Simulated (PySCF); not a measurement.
Job file and geometry (Å, from GFN2-xTB) of an NMR shielding run on `InChI=1S/C7H13OPS/c1-10-6-9-4-2-7(8)3-5-9/h2-6H2,1H3`, PySCF, GIAO PBE0/pcSseg-1 NMR shielding, non-relativistic, gas phase; density fitting, a coarse starting grid and PySCF grid level 2 are the driver's defaults:

```
$ OMP_NUM_THREADS=1 python probes_run.py task.json out

{"job": {"kind": "nmr", "xc": "PBE0", "basis": "pcSseg-1"}, "charge": 0, "multiplicity": 1}
C      3.457808     0.170179     0.850961
S      1.996896     1.181230     1.204531
C      1.090929     0.915514    -0.347896
P      0.585258    -0.872317    -0.588854
C     -0.815206    -0.558908    -1.788877
C     -2.197784    -0.422339    -1.140972
C     -2.161164     0.548302     0.015806
O     -2.691715     1.630350    -0.021287
C     -1.411593     0.051297     1.230027
C     -0.434572    -1.086326     0.951349
H      4.077877     0.184606     1.740944
H      3.998424     0.597413     0.010759
H      3.142020    -0.846092     0.625927
H      1.741877     1.211269    -1.174518
H      0.226252     1.579871    -0.321239
H     -0.572414     0.343468    -2.356358
H     -0.834668    -1.392496    -2.496424
H     -2.911047    -0.064633    -1.886476
H     -2.529969    -1.394941    -0.773328
H     -2.167508    -0.287363     1.946428
H     -0.900337     0.896292     1.696987
H      0.258299    -1.191051     1.790666
H     -0.952416    -2.043804     0.841923
```

Question: Write the output of this run.

Answer: 
```
coarse grid: 20000 points
cycle   1  E = -1088.3704938546  dE =  1.269e+00  |g| = 8.088e-01  |ddm| = 4.438e+00
cycle   2  E = -1088.0355016051  dE =  3.350e-01  |g| = 1.556e+00  |ddm| = 2.435e+00
cycle   3  E = -1088.4987949374  dE = -4.633e-01  |g| = 1.910e-01  |ddm| = 1.862e+00
cycle   4  E = -1088.5063907470  dE = -7.596e-03  |g| = 7.131e-02  |ddm| = 2.145e-01
cycle   5  E = -1088.5075692865  dE = -1.179e-03  |g| = 1.377e-02  |ddm| = 8.270e-02
cycle   6  E = -1088.5076124344  dE = -4.315e-05  |g| = 4.539e-03  |ddm| = 1.994e-02
cycle   7  E = -1088.5076168461  dE = -4.412e-06  |g| = 1.159e-03  |ddm| = 5.326e-03
final grid: 183176 points
cycle   8  E = -1088.5839103167  dE = -6.257e-05  |g| = 1.574e-02  |ddm| = 5.057e-02
cycle   9  E = -1088.5837998224  dE =  1.105e-04  |g| = 2.837e-02  |ddm| = 3.347e-02
cycle  10  E = -1088.5839613377  dE = -1.615e-04  |g| = 3.691e-03  |ddm| = 2.408e-02
cycle  11  E = -1088.5839640373  dE = -2.700e-06  |g| = 3.816e-04  |ddm| = 3.095e-03
cycle  12  E = -1088.5839640709  dE = -3.358e-08  |g| = 1.260e-04  |ddm| = 6.087e-04
cycle  13  E = -1088.5839640741  dE = -3.275e-09  |g| = 5.938e-05  |ddm| = 2.147e-04
cycle  14  E = -1088.5839640750  dE = -9.109e-10  |g| = 1.120e-05  |ddm| = 7.525e-05
converged SCF energy = -1088.5839640750

GIAO shielding tensors (ppm)
atom      isotropic    diamagn.    paramagn.     s11        s22        s33       span
  0 C      167.448     252.048     -84.600    151.399    166.093    184.851     33.453
  1 S      569.961    1057.713    -487.752    443.737    482.410    783.736    339.999
  2 C      152.185     255.771    -103.586    127.393    148.173    180.988     53.595
  3 P      394.440     966.940    -572.500    343.785    403.232    436.302     92.517
  4 C      161.585     253.936     -92.351    146.877    163.024    174.854     27.977
  5 C      148.038     250.495    -102.457    134.596    138.281    171.238     36.643
  6 C      -31.546     248.484    -280.030   -113.746    -85.789    104.896    218.643
  7 O     -353.133     397.298    -750.431   -958.096   -432.446    331.142   1289.238
  8 C      148.819     251.003    -102.183    133.473    137.767    175.218     41.746
  9 C      167.079     254.143     -87.064    154.878    164.131    182.228     27.351
 10 H       29.963      28.607       1.356     24.829     26.505     38.554     13.725
 11 H       29.743      29.417       0.326     24.612     26.909     37.707     13.096
 12 H       28.875      31.150      -2.275     21.825     30.332     34.468     12.643
 13 H       29.307      33.066      -3.759     23.234     29.182     35.505     12.272
 14 H       29.367      33.315      -3.948     23.918     29.825     34.357     10.438
 15 H       30.275      32.256      -1.981     25.539     29.073     36.215     10.676
 16 H       29.306      30.868      -1.562     23.591     27.822     36.505     12.914
 17 H       29.280      28.959       0.321     25.313     26.899     35.629     10.316
 18 H       29.161      30.519      -1.358     25.258     28.138     34.087      8.829
 19 H       29.210      28.737       0.474     24.457     27.357     35.818     11.361
 20 H       29.034      31.505      -2.471     23.854     30.600     32.648      8.794
 21 H       29.215      31.598      -2.383     24.772     27.537     35.334     10.562
 22 H       29.861      32.116      -2.255     26.157     26.903     36.521     10.364
```

Question: Turn these shieldings into chemical shifts. References, each an isolated molecule treated in the same way: TMS for ¹³C (σref 186.93) and ¹H (σref 31.72); ³³S (σref 503.73) against CS2; H3PO4 for ³¹P (σref 318.38); ¹⁷O (σref 336.08) vs H2O.

Answer: Averaging equivalent atoms: C 6: 218.5; C 5/8: 38.5; C 2: 34.7; C 4/9: 22.6; C 0: 19.5; S 1: -66; P 3: -76.1; O 7: 689.2; H 17/18/19/20: 2.55; H 13/14: 2.38; H 10/11/12: 2.19; H 15/16/21/22: 2.05 ppm. Unscaled 17O shifts of doubly bonded oxygen tend to come out too high, by tens of ppm or more. Experimental scales use liquid or dissolved standards, which lie at an offset from isolated H2O (liquid H2O: subtract about 36 ppm) and H3PO4.

Size and cost of the density-fitted run: 249 basis functions, 66 s wall time on 1 thread of an Arm Neoverse V1, shared host; peak memory 1.2 GiB.
